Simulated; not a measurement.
Relaxation of W(C6H5iPr)(CO)3 (C12H12O3W) (charge 0, singlet) with RKS PBE-D4/def2-SVP.

Positions (Å) and forces (eV/Å) at steps 11, 12, 13, 14, 15, 16, 19, 20, 22 of 22:

```xyz
28
step=11 energy=-20575.5059 eV
C     0.020    0.308    0.685   -0.025   -0.047   -0.013
C     0.410    1.777    0.684   -0.027    0.023    0.001
C     0.747    2.220    2.121    0.013   -0.015    0.014
C     1.542    2.115   -0.293    0.134   -0.025   -0.092
C    -1.367   -0.067    0.852    0.013    0.000    0.022
C    -1.763   -1.428    0.930    0.046    0.012   -0.012
C    -0.774   -2.467    0.819    0.013    0.013    0.007
C     0.592   -2.122    0.660   -0.019    0.034    0.000
C     0.982   -0.738    0.583    0.011   -0.006   -0.001
C     0.793   -1.440   -2.500    0.145    0.001   -0.103
C    -1.221    0.402   -2.258    0.032    0.040   -0.006
C    -1.811   -2.274   -2.210   -0.076   -0.074   -0.052
O     1.660   -1.623   -3.269   -0.164    0.018    0.151
O    -1.575    1.338   -2.869    0.002   -0.025    0.024
O    -2.527   -2.982   -2.810    0.099    0.101    0.099
W    -0.609   -1.110   -1.126   -0.072   -0.086   -0.103
H    -0.496    2.336    0.357    0.041   -0.025    0.009
H     0.958    3.309    2.156   -0.005   -0.015    0.004
H     1.646    1.686    2.497   -0.039    0.025   -0.016
H    -0.087    2.010    2.823    0.022    0.007   -0.027
H     2.511    1.656    0.015   -0.177    0.086   -0.055
H     1.700    3.215   -0.325   -0.001   -0.115   -0.010
H     1.304    1.761   -1.322    0.039    0.070    0.174
H    -2.129    0.724    0.908    0.003   -0.003   -0.002
H    -2.824   -1.687    1.046    0.001    0.000   -0.008
H    -1.079   -3.522    0.852    0.002    0.001   -0.008
H     1.353   -2.909    0.564   -0.005    0.004   -0.002
H     2.041   -0.490    0.432   -0.005    0.001    0.004
28
step=12 energy=-20575.5084 eV
C     0.027    0.304    0.675   -0.012   -0.027    0.002
C     0.407    1.776    0.673   -0.018    0.031    0.005
C     0.707    2.231    2.116    0.010   -0.030    0.004
C     1.561    2.115   -0.280    0.139   -0.046   -0.093
C    -1.356   -0.078    0.861   -0.005    0.020    0.005
C    -1.744   -1.440    0.937    0.020    0.002   -0.022
C    -0.751   -2.474    0.815    0.002   -0.015    0.006
C     0.611   -2.121    0.640   -0.026    0.023   -0.013
C     0.994   -0.735    0.565    0.016   -0.001   -0.004
C     0.777   -1.477   -2.506    0.100   -0.026   -0.151
C    -1.191    0.426   -2.248   -0.017    0.010   -0.053
C    -1.859   -2.253   -2.195   -0.101   -0.065   -0.107
O     1.638   -1.684   -3.275   -0.163    0.034    0.175
O    -1.522    1.376   -2.849    0.027   -0.041    0.052
O    -2.600   -2.946   -2.782    0.140    0.127    0.133
W    -0.616   -1.113   -1.130    0.033   -0.050   -0.026
H    -0.495    2.326    0.320    0.056   -0.026    0.016
H     0.912    3.321    2.149   -0.003   -0.010   -0.004
H     1.600    1.704    2.517   -0.055    0.029   -0.026
H    -0.143    2.022    2.799    0.031    0.003   -0.034
H     2.529    1.674    0.061   -0.202    0.088   -0.067
H     1.706    3.216   -0.325   -0.005   -0.112   -0.005
H     1.355    1.744   -1.310    0.035    0.079    0.199
H    -2.122    0.710    0.925    0.008   -0.007    0.004
H    -2.803   -1.705    1.059    0.008    0.000    0.002
H    -1.050   -3.531    0.847    0.004    0.005    0.001
H     1.375   -2.904    0.533   -0.008    0.006   -0.002
H     2.051   -0.482    0.405   -0.013    0.000    0.001
28
step=13 energy=-20575.5116 eV
C     0.032    0.301    0.669    0.000   -0.008    0.001
C     0.404    1.775    0.665   -0.009    0.055    0.008
C     0.675    2.240    2.111   -0.002   -0.056    0.002
C     1.574    2.117   -0.267    0.101   -0.076   -0.072
C    -1.347   -0.087    0.866   -0.012    0.025    0.008
C    -1.728   -1.451    0.939    0.010   -0.002   -0.006
C    -0.731   -2.481    0.813    0.001   -0.031    0.000
C     0.627   -2.121    0.626   -0.015    0.006   -0.016
C     1.005   -0.734    0.554    0.036    0.007    0.002
C     0.759   -1.511   -2.518    0.091   -0.050   -0.090
C    -1.162    0.437   -2.243   -0.028    0.053   -0.054
C    -1.895   -2.227   -2.182   -0.103   -0.099   -0.097
O     1.614   -1.740   -3.287   -0.122    0.035    0.110
O    -1.476    1.401   -2.832    0.040   -0.089    0.067
O    -2.660   -2.906   -2.754    0.146    0.138    0.120
W    -0.614   -1.117   -1.132   -0.026    0.023   -0.050
H    -0.494    2.318    0.292    0.061   -0.032    0.021
H     0.873    3.331    2.142   -0.001   -0.004   -0.008
H     1.564    1.720    2.532   -0.065    0.033   -0.030
H    -0.187    2.030    2.778    0.043    0.004   -0.033
H     2.537    1.686    0.095   -0.165    0.069   -0.058
H     1.713    3.218   -0.318   -0.008   -0.068    0.001
H     1.391    1.739   -1.299    0.026    0.066    0.165
H    -2.115    0.697    0.938    0.011   -0.012   -0.002
H    -2.785   -1.721    1.068    0.013    0.001   -0.001
H    -1.025   -3.539    0.844    0.004    0.008    0.004
H     1.393   -2.900    0.511   -0.009    0.008    0.004
H     2.059   -0.475    0.388   -0.017   -0.003    0.003
28
step=14 energy=-20575.5150 eV
C     0.045    0.295    0.663   -0.012    0.022   -0.001
C     0.397    1.774    0.653   -0.003    0.059    0.024
C     0.613    2.259    2.102   -0.005   -0.063   -0.006
C     1.591    2.121   -0.244    0.015   -0.072   -0.013
C    -1.328   -0.104    0.884   -0.019    0.045    0.005
C    -1.694   -1.473    0.946   -0.001   -0.010   -0.025
C    -0.691   -2.494    0.801    0.000   -0.014    0.017
C     0.660   -2.118    0.590   -0.024    0.009    0.008
C     1.027   -0.728    0.531    0.021    0.019   -0.007
C     0.719   -1.598   -2.530    0.109    0.012   -0.095
C    -1.099    0.470   -2.241   -0.053    0.178   -0.076
C    -1.960   -2.169   -2.161   -0.210   -0.107   -0.089
O     1.558   -1.883   -3.298   -0.153    0.031    0.125
O    -1.372    1.457   -2.815    0.067   -0.219    0.109
O    -2.768   -2.821   -2.708    0.231    0.177    0.135
W    -0.617   -1.111   -1.135    0.039   -0.138   -0.111
H    -0.496    2.301    0.245    0.058   -0.037    0.023
H     0.794    3.352    2.127    0.002    0.001   -0.006
H     1.494    1.755    2.558   -0.062    0.033   -0.025
H    -0.269    2.044    2.742    0.051    0.006   -0.029
H     2.544    1.708    0.154   -0.062    0.024   -0.023
H     1.718    3.220   -0.302   -0.002    0.017    0.001
H     1.448    1.732   -1.274    0.006    0.027    0.066
H    -2.103    0.672    0.972    0.018   -0.016    0.008
H    -2.747   -1.753    1.088    0.016    0.000   -0.001
H    -0.974   -3.555    0.833    0.002    0.010   -0.006
H     1.431   -2.890    0.460   -0.012    0.011   -0.010
H     2.077   -0.458    0.354   -0.019   -0.006    0.000
28
step=15 energy=-20575.5168 eV
C     0.050    0.292    0.655   -0.022   -0.022    0.014
C     0.392    1.773    0.647   -0.012    0.029   -0.007
C     0.580    2.265    2.096   -0.004   -0.042   -0.008
C     1.597    2.128   -0.232   -0.012   -0.029    0.009
C    -1.319   -0.114    0.885    0.012   -0.006   -0.005
C    -1.675   -1.486    0.947    0.009   -0.016    0.004
C    -0.667   -2.502    0.807   -0.007   -0.019   -0.001
C     0.680   -2.117    0.585   -0.003    0.007   -0.020
C     1.040   -0.724    0.523    0.023   -0.008    0.016
C     0.701   -1.642   -2.549    0.140   -0.105   -0.110
C    -1.051    0.470   -2.232   -0.039    0.169   -0.115
C    -2.007   -2.128   -2.148   -0.175   -0.202   -0.117
O     1.523   -1.949   -3.327   -0.199    0.086    0.166
O    -1.297    1.468   -2.800    0.060   -0.230    0.132
O    -2.846   -2.747   -2.688    0.256    0.220    0.159
W    -0.608   -1.129   -1.136   -0.061    0.133   -0.113
H    -0.498    2.292    0.223    0.030   -0.017    0.013
H     0.753    3.360    2.119    0.000   -0.004   -0.004
H     1.457    1.771    2.567   -0.030    0.017   -0.011
H    -0.308    2.046    2.723    0.027    0.004   -0.014
H     2.544    1.726    0.184   -0.006    0.002   -0.003
H     1.712    3.227   -0.293    0.006    0.026   -0.006
H     1.474    1.734   -1.260    0.001    0.009    0.008
H    -2.097    0.657    0.981    0.009   -0.011   -0.009
H    -2.726   -1.772    1.093    0.010    0.000   -0.001
H    -0.944   -3.565    0.840    0.002    0.006    0.009
H     1.454   -2.884    0.447   -0.004    0.008    0.009
H     2.087   -0.449    0.340   -0.008   -0.004    0.003
28
step=16 energy=-20575.5190 eV
C     0.050    0.292    0.659   -0.022   -0.020   -0.008
C     0.390    1.774    0.649   -0.004    0.015    0.012
C     0.580    2.266    2.098   -0.001   -0.012   -0.014
C     1.593    2.131   -0.230   -0.003   -0.014    0.007
C    -1.319   -0.116    0.888    0.010    0.012    0.008
C    -1.673   -1.488    0.947    0.024   -0.004   -0.005
C    -0.664   -2.504    0.806    0.000   -0.005    0.008
C     0.682   -2.116    0.585   -0.007    0.021   -0.008
C     1.041   -0.723    0.527    0.018   -0.009    0.007
C     0.691   -1.653   -2.551    0.124   -0.061   -0.077
C    -1.040    0.468   -2.242   -0.017    0.121   -0.046
C    -2.006   -2.120   -2.145   -0.137   -0.113   -0.087
O     1.504   -1.968   -3.335   -0.146    0.056    0.120
O    -1.280    1.462   -2.819    0.032   -0.139    0.069
O    -2.847   -2.731   -2.687    0.188    0.145    0.119
W    -0.606   -1.123   -1.135   -0.065   -0.002   -0.102
H    -0.501    2.290    0.227    0.013   -0.006    0.006
H     0.750    3.361    2.120   -0.001   -0.003    0.000
H     1.457    1.774    2.569   -0.011    0.006   -0.006
H    -0.307    2.045    2.726    0.008    0.001   -0.006
H     2.542    1.731    0.185   -0.010    0.004   -0.006
H     1.706    3.231   -0.291    0.002    0.002   -0.003
H     1.471    1.737   -1.259    0.000    0.009    0.010
H    -2.098    0.654    0.983    0.003   -0.004   -0.002
H    -2.724   -1.777    1.092    0.003    0.000   -0.004
H    -0.939   -3.566    0.839    0.001    0.002    0.000
H     1.458   -2.882    0.446   -0.001    0.003    0.003
H     2.088   -0.447    0.345   -0.002   -0.001    0.004
28
step=19 energy=-20575.5220 eV
C     0.056    0.289    0.655   -0.027    0.016   -0.014
C     0.369    1.778    0.648   -0.001   -0.026   -0.007
C     0.522    2.273    2.099    0.006    0.021    0.015
C     1.581    2.156   -0.208   -0.007    0.016    0.003
C    -1.302   -0.140    0.905    0.030    0.018   -0.003
C    -1.631   -1.520    0.950    0.010   -0.021   -0.007
C    -0.608   -2.519    0.803   -0.016    0.024    0.005
C     0.726   -2.103    0.558    0.015    0.013   -0.006
C     1.067   -0.706    0.514   -0.004   -0.027    0.004
C     0.626   -1.796   -2.563    0.095   -0.028   -0.094
C    -0.908    0.479   -2.267   -0.010    0.047   -0.033
C    -2.088   -2.012   -2.120   -0.070   -0.032   -0.054
O     1.387   -2.196   -3.360   -0.143    0.066    0.153
O    -1.074    1.475   -2.863    0.020   -0.093    0.059
O    -2.982   -2.550   -2.652    0.120    0.070    0.083
W    -0.597   -1.127   -1.138   -0.023   -0.049   -0.094
H    -0.523    2.276    0.209   -0.006    0.004    0.000
H     0.672    3.371    2.123   -0.001   -0.004   -0.001
H     1.399    1.798    2.586    0.006   -0.005    0.001
H    -0.372    2.037    2.711   -0.005   -0.003    0.001
H     2.528    1.770    0.223    0.011   -0.006    0.006
H     1.679    3.259   -0.262   -0.002   -0.003    0.001
H     1.485    1.768   -1.240   -0.001   -0.003   -0.008
H    -2.093    0.616    1.015    0.000   -0.001   -0.001
H    -2.675   -1.827    1.104    0.002    0.000   -0.004
H    -0.864   -3.586    0.839    0.002    0.001   -0.005
H     1.514   -2.854    0.406   -0.003    0.003   -0.001
H     2.107   -0.412    0.325    0.001    0.002    0.003
28
step=20 energy=-20575.5227 eV
C     0.054    0.290    0.655   -0.011    0.011   -0.003
C     0.370    1.778    0.649   -0.002   -0.019   -0.011
C     0.529    2.270    2.100    0.003    0.013    0.013
C     1.580    2.156   -0.210    0.000    0.009   -0.002
C    -1.304   -0.137    0.902    0.015    0.009    0.001
C    -1.634   -1.517    0.950    0.003   -0.012   -0.003
C    -0.613   -2.517    0.804   -0.012    0.010    0.007
C     0.723   -2.103    0.561    0.009    0.008   -0.008
C     1.064   -0.706    0.515   -0.001   -0.016    0.007
C     0.630   -1.784   -2.561    0.030   -0.015   -0.021
C    -0.915    0.475   -2.267   -0.013    0.002    0.000
C    -2.081   -2.020   -2.122   -0.009    0.003   -0.010
O     1.395   -2.178   -3.356   -0.048    0.022    0.049
O    -1.086    1.469   -2.864    0.011   -0.019    0.013
O    -2.970   -2.563   -2.655    0.022    0.011    0.019
W    -0.598   -1.128   -1.138    0.006   -0.008   -0.053
H    -0.523    2.279    0.214   -0.005    0.004    0.000
H     0.681    3.368    2.125   -0.001   -0.002   -0.001
H     1.407    1.794    2.583    0.004   -0.004    0.000
H    -0.363    2.035    2.715   -0.004   -0.002    0.001
H     2.528    1.768    0.217    0.004   -0.002    0.002
H     1.679    3.258   -0.264   -0.002   -0.005    0.001
H     1.479    1.769   -1.243    0.000   -0.001   -0.002
H    -2.094    0.619    1.011   -0.001    0.000    0.000
H    -2.679   -1.823    1.102    0.001    0.000   -0.001
H    -0.870   -3.584    0.839    0.002    0.000   -0.001
H     1.509   -2.855    0.410   -0.001    0.001    0.000
H     2.105   -0.414    0.328    0.001    0.002    0.001
28
step=22 energy=-20575.5231 eV
C     0.053    0.291    0.651   -0.002    0.001    0.009
C     0.361    1.781    0.650    0.000    0.001   -0.004
C     0.517    2.268    2.104   -0.001   -0.003    0.002
C     1.571    2.169   -0.205    0.002   -0.003   -0.002
C    -1.300   -0.143    0.904   -0.002   -0.001   -0.004
C    -1.622   -1.526    0.948   -0.002   -0.004    0.003
C    -0.596   -2.520    0.803   -0.005   -0.002   -0.001
C     0.736   -2.096    0.553    0.000    0.003    0.003
C     1.070   -0.699    0.511   -0.002   -0.003   -0.002
C     0.608   -1.832   -2.561   -0.005   -0.007    0.005
C    -0.870    0.472   -2.281   -0.006    0.011    0.001
C    -2.105   -1.984   -2.115   -0.006   -0.006    0.009
O     1.357   -2.256   -3.354    0.005    0.000   -0.003
O    -1.013    1.465   -2.885    0.003   -0.009    0.004
O    -3.013   -2.505   -2.639    0.003    0.002   -0.002
W    -0.595   -1.130   -1.141    0.019    0.016   -0.018
H    -0.534    2.278    0.216    0.002   -0.001    0.001
H     0.663    3.367    2.133    0.000    0.000    0.000
H     1.396    1.793    2.586   -0.002    0.001   -0.001
H    -0.375    2.025    2.716    0.003    0.001   -0.001
H     2.520    1.784    0.222   -0.003    0.002   -0.001
H     1.664    3.272   -0.253    0.000    0.000    0.000
H     1.475    1.788   -1.241    0.000    0.002    0.004
H    -2.095    0.609    1.015    0.000   -0.001    0.000
H    -2.665   -1.837    1.101    0.001    0.000    0.002
H    -0.846   -3.588    0.838    0.001    0.000    0.001
H     1.527   -2.844    0.399   -0.001    0.000    0.000
H     2.109   -0.400    0.323   -0.002    0.001   -0.002
```

In the def2 sets W takes a core potential; there is no spin–orbit coupling. Another isomer (singlet) lies 0.36 eV lower at PBE0-D4/def2-TZVP; other spin states weren't run for this one.

The PBE-D4/def2-SVP relaxation behind this (28 atoms in its input) needed 62 s of wall time on one NVIDIA H100 GPU, with 2 threads of AMD EPYC 7R13. Launch command: `dft run in.yaml --threads 2 --pin off --events-out ev --progress --plain --max-ram 22528MiB --backend cuda --devices 0, --max-vram 18GiB`. The host and GPU were shared, so the time is rough. The program was a development build.
